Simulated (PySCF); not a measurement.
One of the candidates below gave these computed data.

All candidates are C5H5F3.

| technique | computed result |
| --- | --- |
| Triplet | lowest triplet excitation (Tamm–Dancoff): 5.35 eV [TDA CAM-B3LYP/def2-SVPD] |
| 13C NMR | chemical shifts (computed TMS as zero) by class: 129.6 (1 C), 86.8 (1 C), 73.9 (1 C), 28.3 (1 C), 4.6 (1 C) ppm [GIAO PBE0/pcSseg-1] |
| Valence photoelectron | vertical ionisation energy: 10.06 eV [ΔSCF CAM-B3LYP/def2-SVPD] |
| Rotational structure | rotational constants A, B, C: 4.846, 0.970, 0.952 GHz [PBE0-D3(BJ)/def2-SVP] |
| Couplings | largest of the computed one-bond spin–spin couplings (means over like bonds): 19F–13C -343.3 (×3), 13C–13C +207.8, 13C–1H +138.8 (×2), 13C–1H +138.3 (×3), 13C–13C +82.5, 13C–13C +77.6, 13C–13C +66.4 Hz [B3LYP/pcJ-1, spin–dipole term left out for some pairs] |
| Dipole | 2.58 D [CAM-B3LYP/def2-SVPD] |
| Polarisability | 62.8 au [CAM-B3LYP/def2-SVPD] |
| XPS | C1s 290.5, C1s 290.6, C1s 291.8, C1s 292.4, C1s 298.2, F1s 693.9 (×3) eV [ΔSCF SCAN, pcX-2 on the ionised atom, pcseg-1 elsewhere, spin-free X2C] |

Electronic properties: PySCF, gas phase, density fitting. Levels stand in brackets. Isolated species at its PBE0-D3(BJ)/def2-SVP geometry, gas phase. Each NMR value is the plain mean over a class of atoms that symmetry, rotation or inversion makes alike.

Task: Which candidate is it?
A. `FC(F)=C(F)C1CC1`
B. `CCC#CC(F)(F)F`
C. `FC(F)(F)[C@]12C[C@H]1C2`
D. `CC#CCC(F)(F)F`

Result: D. It is `CC#CCC(F)(F)F`. Numbering: `[CH3:1][C:2]#[C:3][CH2:4][C:5]([F:6])([F:7])[F:8]`. Its formula, C5H5F3, gives 2 degrees of unsaturation: 0 rings and 2 π bonds in the structure found. 5 carbons fall into 5 classes; from least to most shielded: CF3 carbon [C5] (129.6 ppm), alkyne carbon [C2] (86.8 ppm), alkyne carbon [C3] (73.9 ppm), propargylic carbon [C4] (28.3 ppm), propargylic carbon [C1] (4.6 ppm). The couplings run between: -343.3 Hz, fluorine of a CF3 group [F6] and CF3 carbon [C5] (with 2 like pairs); +207.8 Hz, alkyne carbon [C2] and alkyne carbon [C3]; +138.8 Hz, propargylic carbon [C4] and its hydrogen (with 1 like pair); +138.3 Hz, propargylic carbon [C1] and its hydrogen (with 2 like pairs); +82.5 Hz, alkyne carbon [C3] and propargylic carbon [C4]; +77.6 Hz, propargylic carbon [C1] and alkyne carbon [C2]; +66.4 Hz, propargylic carbon [C4] and CF3 carbon [C5]. The core levels belong to: C1s 290.5 eV, alkyne carbon [C3]; C1s 290.6 eV, alkyne carbon [C2]; C1s 291.8 eV, propargylic carbon [C1]; C1s 292.4 eV, propargylic carbon [C4]; C1s 298.2 eV, CF3 carbon [C5]; F1s 693.9 eV, fluorine of a CF3 group [F6/F7/F8]. One atom of each topological class was ionised and stands for its class. The hole state at 290.6 eV has ⟨S²⟩ = 0.85 against 0.75, so that value is less sure. The hole state at 290.5 eV has ⟨S²⟩ = 0.84 against 0.75, so that value is less sure. The first electron is taken from the HOMO, whose largest Löwdin shares are 0.38 on an alkyne carbon, 0.37 on an alkyne carbon, 0.08 on a propargylic carbon and 0.07 on a propargylic carbon. By its constants the optimised geometry is a nearly prolate symmetric top.

The others, at the same levels:
- `FC(F)(F)[C@]12C[C@H]1C2` fails: its computed static isotropic polarisability is 56.6 au (against 62.8 au), rotational constant A is 3.518 GHz (against 4.846 GHz) and smallest rotational constant is 1.614 GHz (against 0.952 GHz).
- `FC(F)=C(F)C1CC1` fails: it has 4 carbon classes against 5; its computed 13C shifts are 162.5 (1 C), 134.3 (1 C), 8.7 (1 C), 5.3 (2 C) ppm, core binding energies are C1s 290.9 (×2), C1s 291.5, C1s 293.2, C1s 294.9, F1s 693.4, F1s 694.0, F1s 694.1 eV and vertical ionisation energy is 9.16 eV (against 10.06 eV).
- `CCC#CC(F)(F)F` fails: its computed 13C shifts are 119.4 (1 C), 95.1 (1 C), 73.9 (1 C), 14.5 (1 C), 14.2 (1 C) ppm, vertical ionisation energy is 10.86 eV (against 10.06 eV) and rotational constant A is 4.589 GHz (against 4.846 GHz).

Each candidate is one conformer, not necessarily the lowest. The conformers computed, where there is a choice (atom-mapped SMILES and torsion angles):
- `[CH3:1][C:2]#[C:3][CH2:4][C:5]([F:6])([F:7])[F:8]`: C3–C4–C5–F6 180°
- `[F:1][C:2]([F:3])([F:4])[C@:5]12[CH2:6][C@H:7]1[CH2:8]2`: F1–C2–C5–C6 20°
- `[F:1][C:2]([F:3])=[C:4]([F:5])[CH:6]1[CH2:7][CH2:8]1`: C2–C4–C6–C7 148°

One-bond C–F couplings are unscaled; at this level they come out some 30 % too large in size.

Run times: 13 timed runs behind this (inputs of 13 atoms) took 16 s to 2.7 min of wall time each (median 65 s), on one thread of Arm Neoverse V2 (where recorded). Among them: PBE0/pcSseg-1 NMR shielding (3 runs), 16 to 21 s each; PBE0-D3(BJ)/def2-SVP geometry optimisation (3 runs), 37 s to 2.7 min each; B3LYP/pcJ-1 indirect spin-spin coupling, 80 s; TDDFT CAM-B3LYP/def2-SVPD (4 runs), 85 to 96 s each. The times give a sense of scale, and aren't a controlled comparison. Some hosts were shared with other jobs, which can slow a run.
